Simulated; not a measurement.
Ideal-gas functions of C2H2Cl2FSi, SMILES `[CH]=C[Si](F)(Cl)Cl` radical at 800 K and 1 bar, from a frequency run at PBE0-D4/def2-TZVP.

Molar mass 144.03 g/mol, point group Cs (symmetry number 1), electronic degeneracy 2, moments of inertia 264.395, 290.03, 412.007 u Å². Harmonic wavenumbers (cm⁻¹, unscaled): 64, 152, 160, 177, 264, 272, 345, 518, 587, 652, 731, 866, 893, 934, 1159, 1649, 3121, 3252.

Use S(trans) = R[1.5 ln M + 2.5 ln T − 1.1517]; rotational temperatures θ = 24.2544 K / I; S(rot) = R[ln(√π/σ · √(T³/θAθBθC)) + 1.5]; for each mode x = 1.438777 ν̃/T, S = R[x/(eˣ − 1) − ln(1 − e⁻ˣ)] and H = RT x/(eˣ − 1); 1 cm⁻¹ = 0.0119627 kJ/mol; R = 8.31446 J/(mol·K).

Problem. By hand: the entropy, in J/(mol·K).

Solution. Translation 191.4. Rotation: θ = 0.0917, 0.0836, 0.0589 K, giving 132.6. Vibration, mode by mode: 26.29, 19.12, 18.70, 17.87, 14.59, 14.34, 12.41, 9.20, 8.24, 7.45, 6.61, 5.42, 5.21, 4.92, 3.57, 1.78, 0.20, 0.16, in all 176.1. Electronic 5.8. Sum 505.9 J/(mol·K).

Problem. By hand: H − E and G − E in kJ/mol, counted from the electronic energy.

Solution. Zero-point energy ½ × 15796 × 0.0119627 = 94.5; thermal vibration 64.4; translation, rotation and pV give 4 RT = 26.6. H − E = 185.5 kJ/mol, and G − E = 185.5 − 800 × 505.9/1000 = -219.2 kJ/mol.

Vibration gives 35 % of the entropy, 26.3 J/(mol·K) of it from the mode under 150 cm⁻¹: soft modes count most, and the harmonic formula is weakest for them. The sum counts one conformer and one mirror image; others add a mixing term.

Wall times of runs on this molecule (8 atoms): PBE0-D4/def2-TZVP relaxation, 43 s; PBE0-D4/def2-TZVP vibrational analysis, 1.7 min. They ran on one NVIDIA H100 GPU, with 2 threads (processor not recorded). Some GPUs were shared with other jobs. The program was a development build.
